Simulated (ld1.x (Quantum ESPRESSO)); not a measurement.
**How hard is this hydrogen (H) PAW potential?**

- Element: hydrogen
- Generator: ld1.x (Quantum ESPRESSO) 7.5
- Type: PAW
- Functional: PBE
- Relativity: non-relativistic
- Frozen core: none
- Valence charge: 1
- Reference configuration: 1s1
- Partial waves: 1s (bound): rcut 0.60, rcutus 0.80 bohr; 1s channel at 3.2 Ry: rcut 0.60, rcutus 0.80 bohr; 2p channel at 0.5 Ry: rcut 0.50, rcutus 0.60 bohr
- Local potential: all-electron potential smoothed inside 0.65 bohr (lloc = -1)
- Core correction: none
- Augmentation charge: BESSEL, radius 0.40 bohr

The pseudo-atom Hamiltonian at the reference potential is diagonalised in spherical Bessel functions j_l(qr) that vanish at 20 bohr, with q² up to the cutoff. All-electron valence levels (Ry): 1s -0.4772.

Task: How do the lowest levels (Ry) of each channel move with the cutoff, and are there ghosts?

Result:

```json
{"cutoff (Ry)": "8", "s #1": "-0.4204", "p #1": "0.0294", "p #2": "0.1001", "d #1": "0.0773", "d #2": "0.1847", "f #1": "0.1194", "Σ f·Δε (mRy)": "56.7"}
{"cutoff (Ry)": "15", "s #1": "-0.4522", "p #1": "0.0294", "p #2": "0.1000", "d #1": "0.0773", "d #2": "0.1847", "f #1": "0.1194", "Σ f·Δε (mRy)": "24.9"}
{"cutoff (Ry)": "21", "s #1": "-0.4652", "p #1": "0.0294", "p #2": "0.1000", "d #1": "0.0773", "d #2": "0.1847", "f #1": "0.1194", "Σ f·Δε (mRy)": "11.9"}
{"cutoff (Ry)": "35", "s #1": "-0.4740", "p #1": "0.0294", "p #2": "0.1000", "d #1": "0.0773", "d #2": "0.1847", "f #1": "0.1194", "Σ f·Δε (mRy)": "3.1"}
{"cutoff (Ry)": "45", "s #1": "-0.4760", "p #1": "0.0294", "p #2": "0.1000", "d #1": "0.0773", "d #2": "0.1847", "f #1": "0.1194", "Σ f·Δε (mRy)": "1.2"}
{"cutoff (Ry)": "60", "s #1": "-0.4769", "p #1": "0.0294", "p #2": "0.1000", "d #1": "0.0773", "d #2": "0.1847", "f #1": "0.1194", "Σ f·Δε (mRy)": "0.2"}
{"cutoff (Ry)": "400", "s #1": "-0.4772", "p #1": "0.0294", "p #2": "0.1000", "d #1": "0.0773", "d #2": "0.1847", "f #1": "0.1194", "Σ f·Δε (mRy)": "0.0"}
```

Result: no extra level below or beside the all-electron valence levels (s, p, d, f tested); 10 mRy is reached at 25 Ry and 1 mRy at 50 Ry.

Time and hardware: the calculation behind this took 0.39 s of wall time on one thread (processor not recorded).
